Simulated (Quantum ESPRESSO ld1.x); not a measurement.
Lr+, configuration [Rn] 5f14 7s1 6f1 (not the ground configuration).

Calculated with ld1.x of Quantum ESPRESSO 7.5: scalar-relativistic Kohn-Sham, relativistic LDA (MacDonald-Vosko exchange, VWN5 correlation), spin-unpolarised, spherical densities, point nucleus.

Energy parts (hartree):
total: -37430.513
kinetic: 46659.057
electron-nucleus: -97269.570
Hartree: 13648.716
exchange-correlation: -468.715

Orbitals (lengths in bohr, moments of r in powers of bohr; <r^-3> diverges for s and p1/2; r(max) is where P^2 peaks):
orbital  occ.  eigenvalue (hartree)    <1/r>    r(max)   <r^-3>       <r^4>
1s          2              -5626.37    153.7  0.006501        -   1.052e-07
2s          2              -1101.64    36.23   0.04025        -  0.00001357
2p          6              -871.407    27.88   0.03581    77140  0.00001423
3s          2              -288.315    13.15    0.1150        -   0.0004774
3p          6              -226.004    10.86    0.1210    19610   0.0006334
3d         10              -181.824    9.931   0.09939     1942   0.0004966
4s          2              -78.4167    5.766    0.2548        -    0.009137
4p          6              -58.1737    4.874    0.2786     5473     0.01367
4d         10              -41.2993    4.394    0.2807    504.6     0.01662
4f         14              -24.4844    4.057    0.2384    117.6     0.01624
5s          2              -18.7304    2.692    0.5145        -      0.1433
5p          6              -12.1545    2.259    0.5799     1460      0.2502
5d         10              -6.27117    1.903    0.6436    113.8      0.4716
6s          2              -3.07710    1.138     1.071        -       3.403
6p          6              -1.56774   0.8626     1.317    218.8       9.668
5f         14              -0.91667    1.350    0.7629    14.82       2.909
7s          1              -0.55083   0.4172     2.665        -       150.9
6d          0              -0.44915   0.5189     1.938    6.969       83.47
7p          0              -0.31218   0.2998     3.650    24.24       567.7
6f          1              -0.09274   0.1432     7.295  0.04412        8419
7f          0              -0.04319  0.09162     15.10  0.03336       91080

The highest occupied level is 6f at -2.524 eV. The configuration is held as typed, so some empty levels lie below it. The density falls to 0.001 e/bohr^3 at r = 4.23 bohr. Summed over all electrons, <r^2> = 131.7 bohr^2, which gives a Langevin (diamagnetic) susceptibility term of -104 x 10^-6 cm^3/mol.

The calculation behind this took 1.1 s on one thread (processor not recorded).
